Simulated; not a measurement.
Reactions of AlBH8Si2 (`[SiH3][BH][AlH][SiH3]`).

Computed with an electronic-structure code on PBE0-D4/def2-TZVP structures; ΔE is electronic, products minus reactants. CBS: MP2 limit from def2 TZ/QZ plus the TZ coupled-cluster correction, frozen cores. This one scheme is used for every species. DFT in def2-TZVPP. B3LYP here is the variant with VWN-RPA as its local correlation; programs differ in this. def2 core potentials past Kr. For Ge, Te outer-core shells are correlated without core-valence functions, which leaves a few kJ/mol of doubt a bond. Scalar relativity is left out up to krypton. Each species was taken in one conformer, which may not be the lowest.

```tsv
reaction	CCSD(T)/CBS(def2) (kJ/mol)
`[SiH3][BH][AlH][SiH3]` + `OBN[SiH3]` → `OBN([SiH3])[SiH3]` + `[BH2][AlH][SiH3]`	-53
`[SiH3][BH][AlH][SiH3]` + `CCBS` → `CCBS[SiH3]` + `[BH2][AlH][SiH3]`	?
`[SiH3][BH][AlH][SiH3]` + `[SiH3]C#CS` → `[SiH3]C#CS[SiH3]` + `[BH2][AlH][SiH3]`	?
`[SiH3][BH][AlH][SiH3]` + `[SiH3]S` → `[SiH3]BS[SiH3]` + `[AlH2][SiH3]`	-112
`[SiH3][BH][AlH][SiH3]` + `OCO` → `OCOB[SiH3]` + `[AlH2][SiH3]`	-144
`[SiH3][BH][AlH][SiH3]` + `[NH2][AlH][OH]` → `[OH][AlH][NH][SiH3]` + `[BH2][AlH][SiH3]`	?
`[SiH3][BH][AlH][SiH3]` + `O[CH2][AlH][Cl]` → `[SiH3]O[CH2][AlH][Cl]` + `[BH2][AlH][SiH3]`	-101
`[SiH3][BH][AlH][SiH3]` + `O[SiH2][TeH]` → `O[SiH]([SiH3])[TeH]` + `[BH2][AlH][SiH3]`	-7
`[SiH3][BH][AlH][SiH3]` + `O[SiH3]` → `[SiH3]BO[SiH3]` + `[AlH2][SiH3]`	-145
`[SiH3][BH][AlH][SiH3]` + `[Cl][GeH3]` → `[SiH3][BH][GeH2][Cl]` + `[AlH2][SiH3]`	-13
```

Q: Fill in the missing values. (Best estimate.)

A: Computed: `[SiH3][BH][AlH][SiH3]` + `CCBS` → `CCBS[SiH3]` + `[BH2][AlH][SiH3]`: -54.7 kJ/mol; `[SiH3][BH][AlH][SiH3]` + `[SiH3]C#CS` → `[SiH3]C#CS[SiH3]` + `[BH2][AlH][SiH3]`: -64.8 kJ/mol; `[SiH3][BH][AlH][SiH3]` + `[NH2][AlH][OH]` → `[OH][AlH][NH][SiH3]` + `[BH2][AlH][SiH3]`: -56.2 kJ/mol.

Largest T1 diagnostic: 0.015, for `[SiH3]BS[SiH3]`.

Wall-clock times of runs on species here (5 to 14 atoms): PBE0-D4/def2-TZVPP single point (23 runs), 1 to 13 s each on 2 to 4 threads; PBE0-D4/def2-TZVP relaxation (23 runs), 4.6 s to 8.1 min each on 2 to 4 threads; CCSD(T)/def2-TZVPP single point (23 runs), 2.9 s to 15 min each on 2 to 4 threads, plus one NVIDIA H100 GPU for one of the runs; PBE0-D4/def2-TZVP vibrational analysis (18 runs), 14 s to 6.1 min each on 2 to 4 threads. They ran on various AMD EPYC, Arm Neoverse and Intel Xeon processors (where recorded). Some hosts and some GPUs were shared with other jobs. The program was a development build.
